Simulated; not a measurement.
Lu+, 70 electrons, occupied as [Xe] 4f14 6s2. Calculated with a radial shooting solver on a logarithmic mesh with Libxc functionals: Dirac Kohn-Sham, B86b exchange with PBE correlation, spin-unpolarised, spherical densities, point nucleus.

Spin-orbit splittings of the eigenvalues, e(l+1/2) - e(l-1/2), with zeta = 2 splitting/(2l+1) and mean radii in bohr:

[
 {"shell": "2p", "occ.": "6", "splitting (eV)": "1118", "zeta (eV)": "745.2", "<r> j=l-1/2": "0.06740", "<r> j=l+1/2": "0.07501"},
 {"shell": "3p", "occ.": "6", "splitting (eV)": "238.4", "zeta (eV)": "159.0", "<r> j=l-1/2": "0.2020", "<r> j=l+1/2": "0.2162"},
 {"shell": "3d", "occ.": "10", "splitting (eV)": "52.04", "zeta (eV)": "20.82", "<r> j=l-1/2": "0.1898", "<r> j=l+1/2": "0.1942"},
 {"shell": "4p", "occ.": "6", "splitting (eV)": "54.22", "zeta (eV)": "36.15", "<r> j=l-1/2": "0.4850", "<r> j=l+1/2": "0.5177"},
 {"shell": "4d", "occ.": "10", "splitting (eV)": "9.895", "zeta (eV)": "3.958", "<r> j=l-1/2": "0.5410", "<r> j=l+1/2": "0.5525"},
 {"shell": "4f", "occ.": "14", "splitting (eV)": "1.524", "zeta (eV)": "0.4355", "<r> j=l-1/2": "0.7133", "<r> j=l+1/2": "0.7287"},
 {"shell": "5p", "occ.": "6", "splitting (eV)": "6.961", "zeta (eV)": "4.640", "<r> j=l-1/2": "1.309", "<r> j=l+1/2": "1.419"},
 {"shell": "5d", "occ.": "0", "splitting (eV)": "0.4423", "zeta (eV)": "0.1769", "<r> j=l-1/2": "2.322", "<r> j=l+1/2": "2.402"},
 {"shell": "6p", "occ.": "0", "splitting (eV)": "0.6195", "zeta (eV)": "0.4130", "<r> j=l-1/2": "4.024", "<r> j=l+1/2": "4.295"}
]

Time and hardware: the calculation behind this took 0.2 s of wall time on one thread (processor not recorded).
